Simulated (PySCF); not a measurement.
CH2NO (SMILES N=C=[OH+]), charge +1, singlet, geometry from GFN2-xTB; HF/def2-SVP (PySCF).

This input is right and runs as meant.

Here is a job for PySCF.
```python
from pyscf import gto, scf

mol = gto.Mole()
mol.atom = '''
    N     1.18874927    0.15829416   -0.12157682
    C     0.05512111    0.00360056    0.00911828
    O    -1.14118668   -0.13168215    0.03669285
    H     2.16316119    0.30916223   -0.30455341
    H    -1.68563930   -0.38536750    0.80733869
'''
mol.basis = 'def2-svp'
mol.charge = 1
mol.verbose = 4
mol.build()

mf = scf.RHF(mol)
mf.kernel()
mf.analyze()
```

It converges to -167.90000 Eh.

Edit:
```diff
+O    -1.14118668   -0.13168215    0.03669285
```

Task: What does the program do after this edit?

Result: The line of atom 3 was pasted twice. The program stops before any SCF cycle: `RuntimeError: Ill geometry`.

Edit:
```diff
 mol.charge = 1
+mol.spin = 2
 mol.build()
-mf = scf.RHF(mol)
+mf = scf.UHF(mol)
 mf.kernel()
```

Task: What happens when this is run?

Result: The spin was typed as 2, another state of the same parity. The run ends without an error, but with the wrong result: -167.65230 Eh against -167.90000 Eh for the correct input (155.4 kcal/mol). Signs: electrons (alpha, beta) 12, 10 in place of 11, 11; <S^2> 2.03 in place of 0.00.

Edit:
```diff
 mol.basis = 'def2-svp'
-mol.charge = 1
+mol.charge = 2
 mol.build()
```

Task: What happens when this is run?

Result: The charge was typed as 2. The program stops before any SCF cycle: `RuntimeError: Electron number 21 and spin 0 are not consistent`.

Edit:
```diff
-    O    -1.14118668   -0.13168215    0.03669285
+O    -1,14118668   -0.13168215    0.03669285
```

Task: Predict the outcome of the edited job.

Result: A coordinate of atom 3 has a decimal comma. The run ends without an error, but with the wrong result: -167.52738 Eh against -167.90000 Eh for the correct input (233.8 kcal/mol). Signs: nuclear repulsion 27.43 Eh in place of 66.71 Eh.
